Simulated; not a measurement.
Geometry optimisation, DFT PBE, scalar-relativistic, plane waves, PAW.

Input file:

```yaml
crystal:
  lattice:
    - [7.4, 0.0, 0.0]
    - [-3.7, 6.408588, 0.0]
    - [0.0, 0.0, 14.9]
  atoms:
    - { symbol: Sn, position: [0.0, 0.0, 0.1644295] }
    - { symbol: S, position: [0.3333333, 0.1666667, 0.261745] }
    - { symbol: S, position: [0.1666667, 0.3333333, 0.0671141] }
    - { symbol: Sn, position: [0.0, 0.5, 0.1644295] }
    - { symbol: S, position: [0.3333333, 0.6666667, 0.261745] }
    - { symbol: S, position: [0.1666667, 0.8333333, 0.0671141] }
    - { symbol: Sn, position: [0.5, 0.0, 0.1644295] }
    - { symbol: S, position: [0.8333333, 0.1666667, 0.261745] }
    - { symbol: S, position: [0.6666667, 0.3333333, 0.0671141] }
    - { symbol: Sn, position: [0.5, 0.5, 0.1644295] }
    - { symbol: S, position: [0.8333333, 0.6666667, 0.261745] }
    - { symbol: S, position: [0.6666667, 0.8333333, 0.0671141] }
    - { symbol: C, position: [0.5123998, 0.5062669, 0.3114094], spin: 1.0 }
    - { symbol: H, position: [0.6679932, 0.5491834, 0.3355705] }
    - { symbol: H, position: [0.4686496, 0.6184339, 0.3355705] }
    - { symbol: H, position: [0.3990459, 0.3507668, 0.3355705] }
magnetization:
  spin_polarized: true
basis:
  ecutwfc: 420.0
kpoints:
  mp_grid: { grid: [2, 2, 1] }
hamiltonian:
  xc: pbe
scf:
  occupations: { method: gaussian, width: 0.05 }
  lower_state_search: "off"
relax:
  f_tol: 0.03
  max_steps: 60
  adjacent_minimum: "off"
```

Launched with:

```bash
$ dft run input.yaml --threads 2 --pin off --max-ram 5120MiB --backend cpu --events-out ev --progress --plain --runs-dir out
```

Task: Where does it end, and by what steps?

Result: The run converged. The force dipped under the threshold on the way, but the program's further checks kept it going. Limits of this set-up: coarse k mesh, slab without dipole correction, a typed lattice constant that wasn't relaxed here. After 16 steps the energy has fallen by 6.823 eV; C13 moved furthest, 1.94 Å. Parted: Sn10–C13 (2.19 → 4.67 Å), S11–H14 (1.55 → 3.51 Å).

| step | energy less start (eV) | largest force component (eV/Å) | accepted |
| --- | --- | --- | --- |
| 0 | 0.0000 | 4.412 | yes |
| 1 | -2.7527 | 2.656 | yes |
| 2 | -4.4115 | 1.498 | yes |
| 3 | -5.0067 | 1.236 | yes |
| 4 | -5.4543 | 0.975 | yes |
| 5 | -5.8097 | 1.163 | yes |
| 6 | -6.1785 | 0.852 | yes |
| 7 | -6.5159 | 0.558 | yes |
| 8 | -6.7104 | 0.235 | yes |
| 9 | -6.7780 | 0.226 | yes |
| 10 | -6.8098 | 0.095 | yes |
| 11 | -6.8181 | 0.053 | yes |
| 12 | -6.8197 | 0.090 | yes |
| 13 | -6.8175 | 0.307 | no |
| 14 | -6.8221 | 0.038 | yes |
| 15 | -6.8226 | 0.009 | yes |
| 16 | -6.8227 | 0.025 | yes |

```xyz
16
Lattice="7.4000 0.0000 0.0000 -3.7000 6.4086 0.0000 0.0000 0.0000 14.9000" Properties=species:S:1:pos:R:3
Sn -0.063 -0.080 1.894
S 1.786 0.986 3.377
S -0.062 2.058 0.425
Sn -1.915 3.127 1.893
S -0.067 4.196 3.376
S -1.910 5.266 0.416
Sn 3.636 -0.079 1.896
S 5.486 0.988 3.370
S 3.631 2.058 0.424
Sn 1.786 3.126 1.911
S 3.642 4.197 3.377
S 1.785 5.258 0.424
C 2.108 3.480 6.559
H 3.155 3.237 6.720
H 1.786 4.516 6.555
H 1.381 2.685 6.423
```

Whether the end is a true minimum wasn't checked by a vibrational analysis.

Run time: 4.3 min on 2 threads of Intel(R) Xeon(R) Platinum 8259CL CPU @ 2.50GHz (Skylake/Cascade Lake), with other jobs on the host, peak memory 1.3 GiB.
